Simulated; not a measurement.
Consider the redistribution: `[BH2][Zn][OH]` + `CO[SiH]([SiH3])Cl` → `B[SiH]([SiH3])Cl` + `C[O][Zn][OH]`.

Gas-phase electronic energies from the program, PBE0-D4/def2-TZVP geometries. CCSD(T)/CBS is the MP2 limit (def2-TZVPP, def2-QZVPP) plus CCSD(T) − MP2 in def2-TZVPP, frozen cores. Functionals use def2-TZVPP. HSE06 is defined as in plane-wave codes. Scalar relativity is left out up to krypton. Each species was taken in one conformer, which may not be the lowest.

```tsv
level	ΔE (eV)
LDA (SPW92)	0.86
PBE-D4	0.80
r2SCANh	0.87
r2SCAN0	0.88
HSE06	0.82
RPA@PBE/def2-TZVPP	0.83
CCSD(T)/def2-TZVPP	0.86
CCSD/CBS(def2)	0.86
```

Question: What does CCSD(T)/CBS give? (An estimate is asked.)

Answer: The calculation gave: +0.86 eV. The listed levels differ from it by 0.00, -0.06, 0.01, 0.02, -0.04, -0.03, 0.00, 0.00 eV.

Largest T1 diagnostic among the species: 0.017.

At CCSD(T), def2-SVP lies −0.13 eV from the extrapolated value and def2-TZVPP +0.00 eV. From BLYP to BHLYP (50 % exact exchange), in def2-TZVPP and without D4, ΔE moves by +0.08 eV. Leaving LDA and LC-ωPBE aside and taking each functional with its dispersion term where it has one, the values, not all of them listed here, spread over 0.18 eV, from revPBE-D4 to ωB97M-V. LDA lies +0.08 eV from PBE without D4.

CCSD(T)/CBS has its own doubt, a few kJ/mol, so smaller differences from it don't rank the levels.

Wall-clock times of runs on species here (6 to 12 atoms): revPBE-D4/def2-TZVPP single point (4 runs), 1.4 to 3.1 s each; PBE0-D4/def2-TZVPP single point (4 runs), 2.2 to 4.7 s each; MP2/def2-QZVPP single point (2 runs), 25 to 29 s each; CCSD(T)/def2-TZVPP single point (2 runs), 3.7 to 7.1 min each. They ran on 2 to 4 threads of Arm Neoverse V1 or Arm Neoverse V2. The hosts were shared, so the times are rough. The program was a development build.
